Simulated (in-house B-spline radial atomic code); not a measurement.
Inner levels of thorium as electrons are removed. A shift is the extra binding of the orbital against the neutral atom ([Rn] 6d2 7s2). Computed with a B-spline radial code for spherical atoms: non-relativistic Hartree-Fock, average of the configuration, point nuclei.

This level leaves out relativity, spin-orbit splitting included, which matters for heavy ions.

```csv
ion,configuration,shift of 2s (eV),shift of 3s (eV),shift of 1s (eV),radius of 2s (bohr),radius of 3s (bohr),radius of 1s (bohr),Σ<r²> (bohr²),change of density at nucleus (bohr⁻³)
Th62+,[Ar] 3d10,3693,3452.93,3787.75,0.07016,0.17065,0.016802,0.51113,-2927.15
Th63+,[Ar] 3d9,3889.79,3596.88,3996.43,0.070108,0.16995,0.016802,0.48365,-2732.04
Th64+,[Ar] 3d8,4088.45,3741.92,4207.42,0.070055,0.16926,0.016802,0.45682,-2533.98
Th65+,[Ar] 3d7,4288.97,3888.03,4420.71,0.070001,0.16858,0.016802,0.4306,-2332.96
Th66+,[Ar] 3d6,4491.36,4035.22,4636.3,0.069946,0.1679,0.016802,0.40498,-2129.01
Th67+,[Ar] 3d5,4695.59,4183.48,4854.19,0.06989,0.16722,0.016802,0.37994,-1922.08
Th68+,[Ar] 3d4,4901.67,4332.81,5074.38,0.069832,0.16655,0.016802,0.35547,-1712.2
Th69+,[Ar] 3d3,5109.58,4483.22,5296.86,0.069774,0.16588,0.016802,0.33155,-1499.36
Th70+,[Ar] 3d2,5319.32,4634.68,5521.65,0.069715,0.16522,0.016802,0.30817,-1283.55
Th71+,[Ar] 3d1,5530.88,4787.22,5748.73,0.069654,0.16456,0.016802,0.2853,-1064.78
Th72+,[Ne] 3s2 3p6,5744.25,4940.81,5978.1,0.069593,0.1639,0.016802,0.26293,-843.03
Th73+,[Ne] 3s2 3p5,5936.99,5076.13,6204.77,0.069534,0.16342,0.0168,0.23399,-608.5
Th74+,[Ne] 3s2 3p4,6130.95,5212.18,6433.17,0.069474,0.16294,0.016799,0.20547,-371.51
Th75+,[Ne] 3s2 3p3,6326.13,5348.93,6663.32,0.069413,0.16246,0.016797,0.17736,-132.04
Th76+,[Ne] 3s2 3p2,6522.51,5486.41,6895.22,0.069352,0.16199,0.016795,0.14967,109.89
Th77+,[Ne] 3s2 3p1,6720.11,5624.6,7128.85,0.06929,0.16152,0.016794,0.12238,354.3
Th78+,[Ne] 3s2,6918.91,5763.51,7364.22,0.069228,0.16105,0.016792,0.095492,601.21
```

Run times: 18 timed runs behind this took 0.02 to 0.14 s of wall time each (median 0.04 s), on one thread (processor not recorded).
